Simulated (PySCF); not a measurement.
HClPb, singlet, geometry from GFN2-xTB (such geometries of metal compounds can be far from the true shape) (core potentials on Pb); PBE/def2-SVPD, IEF-PCM(dichloromethane) (PySCF).

PySCF was given this input:
```python
from pyscf import gto, scf, dft, solvent

mol = gto.M(
    atom='''
Pb   -0.222259   -0.214417    0.286149
H    -1.367877   -0.940035   -0.969066
Cl    1.152535    1.089541   -1.323246
''',
    basis='def2-svpd',
    ecp={'Pb': 'def2-svpd'},
    charge=0,
    spin=0,
    verbose=4,
)

mf = dft.RKS(mol)
mf.xc = 'pbe'
mf = mf.PCM()
mf.with_solvent.method = 'IEF-PCM'
mf.with_solvent.eps = 8.93
mf.with_solvent.r_probe = 0.5
mf.kernel()
```

What the program printed (banner, timings and long lists left out):

```
PySCF version 2.14.0

[INPUT] verbose = 4
[INPUT] num. atoms = 3
[INPUT] num. electrons = 40
[INPUT] charge = 0
[INPUT] spin (= nelec alpha-beta = 2S) = 0
[INPUT] symmetry False subgroup None
[INPUT] Mole.unit = angstrom
[INPUT] Symbol           X                Y                Z      unit          X                Y                Z       unit  Magmom
[INPUT]  1 Pb    -0.222259000000  -0.214417000000   0.286149000000 AA   -0.420008638720  -0.405189406451   0.540743240818 Bohr   0.0
[INPUT]  2 H     -1.367877000000  -0.940035000000  -0.969066000000 AA   -2.584912902092  -1.776408697506  -1.831269336628 Bohr   0.0
[INPUT]  3 Cl     1.152535000000   1.089541000000  -1.323246000000 AA    2.177975498976   2.058934091485  -2.500572535426 Bohr   0.0

nuclear repulsion = 88.67240432308
number of shells = 27
number of NR pGTOs = 122
number of NR cGTOs = 67
basis = def2-svpd
ecp = {'Pb': 'def2-svpd'}

******** <class 'pyscf.solvent._attach_solvent.PCMRKS'> ********
method = PCMRKS
initial guess = minao
damping factor = 0
level_shift factor = 0
DIIS = <class 'pyscf.scf.diis.CDIIS'>
diis_start_cycle = 1
diis_space = 8
diis_damp = 0
SCF conv_tol = 1e-09
SCF conv_tol_grad = None
SCF max_cycles = 50
direct_scf = True
direct_scf_tol = 1e-13
XC library pyscf.dft.libxc version 7.1.2
    S. Lehtola, C. Steigemann, M. J. T. Oliveira, and M. A. L. Marques,  SoftwareX 7, 1–5 (2018)
XC functionals = pbe
    J. P. Perdew, K. Burke, and M. Ernzerhof,  Phys. Rev. Lett. 77, 3865 (1996)
    J. P. Perdew, K. Burke, and M. Ernzerhof,  Phys. Rev. Lett. 78, 1396 (1997)
    J. P. Perdew, K. Burke, and M. Ernzerhof,  Phys. Rev. Lett. 77, 3865 (1996)
    J. P. Perdew, K. Burke, and M. Ernzerhof,  Phys. Rev. Lett. 78, 1396 (1997)
radial grids:
    Treutler-Ahlrichs [JCP 102, 346 (1995); DOI:10.1063/1.469408] (M4) radial grids

becke partition: Becke, JCP 88, 2547 (1988); DOI:10.1063/1.454033
pruning grids: <function nwchem_prune>
grids dens level: 3
symmetrized grids: False
atomic radii adjust function: <function treutler_atomic_radii_adjust>
small_rho_cutoff = 0
******** <class 'pyscf.solvent.pcm.PCM'> (In testing) ********

WARN: PCM is an experimental feature. It is still in testing.
Features and APIs may be changed in the future.

lebedev_order = 29 (302 grids per sphere)
eps = 8.93
frozen = False
Set gradient conv threshold to 3.16228e-05
Initial guess from minao.
tot grids = 51920
PCM E_diel = -0.155378882648618
Solvent Energy = -0.155378882648618
init E= -629.531464253077
  HOMO = -0.446950972511374  LUMO = -0.430789563435669  gap/eV = 0.43977
PCM E_diel = -0.0967972163794417
Solvent Energy = -0.0967972163794417
cycle= 1 E= -651.467921273992  delta_E= -21.9  |g|= 2.45  |ddm|=   14
  HOMO = 0.00219948217674731  LUMO = 0.0182327904053376  gap/eV = 0.43629
PCM E_diel = -2.07569389028354
Solvent Energy = -2.07569389028354
cycle= 2 E= -631.401028090454  delta_E= 20.1  |g|= 10.9  |ddm|= 10.4
  HOMO = -0.120044793148494  LUMO = -0.0174650897243941  gap/eV = 2.79134
PCM E_diel = -0.0488085020748901
Solvent Energy = -0.0488085020748901
cycle= 3 E= -652.619139000799  delta_E= -21.2  |g|= 1.65  |ddm|= 6.56
  HOMO = -0.175856164103713  LUMO = -0.0847960632525115  gap/eV = 2.47787
PCM E_diel = -0.00831473898065043
Solvent Energy = -0.00831473898065043
cycle= 4 E= -653.388473070701  delta_E= -0.769  |g|= 0.276  |ddm|= 2.28
  HOMO = -0.231287347930042  LUMO = -0.135501907815289  gap/eV = 2.60645
PCM E_diel = -0.00950425601527651
Solvent Energy = -0.00950425601527651
cycle= 5 E= -653.400188620307  delta_E= -0.0117  |g|= 0.166  |ddm|= 0.771
  HOMO = -0.222708182667122  LUMO = -0.132338732124182  gap/eV = 2.45908
PCM E_diel = -0.00544953564476092
Solvent Energy = -0.00544953564476092
cycle= 6 E= -653.407756379564  delta_E= -0.00757  |g|= 0.0554  |ddm|= 0.304
  HOMO = -0.221232980046192  LUMO = -0.131523245271069  gap/eV = 2.44113
PCM E_diel = -0.00628333770489915
Solvent Energy = -0.00628333770489915
cycle= 7 E= -653.40894718024  delta_E= -0.00119  |g|= 0.00999  |ddm|= 0.0893
  HOMO = -0.221360264302391  LUMO = -0.130854843195763  gap/eV = 2.46278
PCM E_diel = -0.00647347729178298
Solvent Energy = -0.00647347729178298
cycle= 8 E= -653.40898995186  delta_E= -4.28e-05  |g|= 0.000822  |ddm|= 0.0175
  HOMO = -0.221390018791143  LUMO = -0.130861131800131  gap/eV = 2.46342
PCM E_diel = -0.00647231103378984
Solvent Energy = -0.00647231103378984
cycle= 9 E= -653.408990170116  delta_E= -2.18e-07  |g|= 0.000275  |ddm|= 0.00129
  HOMO = -0.221381310242352  LUMO = -0.130859139937478  gap/eV = 2.46323
PCM E_diel = -0.00647389858537665
Solvent Energy = -0.00647389858537665
cycle= 10 E= -653.408990194818  delta_E= -2.47e-08  |g|= 1.81e-05  |ddm|= 0.000289
  HOMO = -0.22137763151116  LUMO = -0.130857733372338  gap/eV = 2.46317
PCM E_diel = -0.00647426754466758
Solvent Energy = -0.00647426754466758
cycle= 11 E= -653.408990194943  delta_E= -1.26e-10  |g|= 4.43e-06  |ddm|= 4.15e-05
  HOMO = -0.221378643756152  LUMO = -0.130858003234763  gap/eV = 2.46319
PCM E_diel = -0.00647418517610967
Solvent Energy = -0.00647418517610967
Extra cycle  E= -653.408990194939  delta_E= 4.09e-12  |g|= 4.32e-06  |ddm|= 1.71e-05
converged SCF energy = -653.408990194939
```
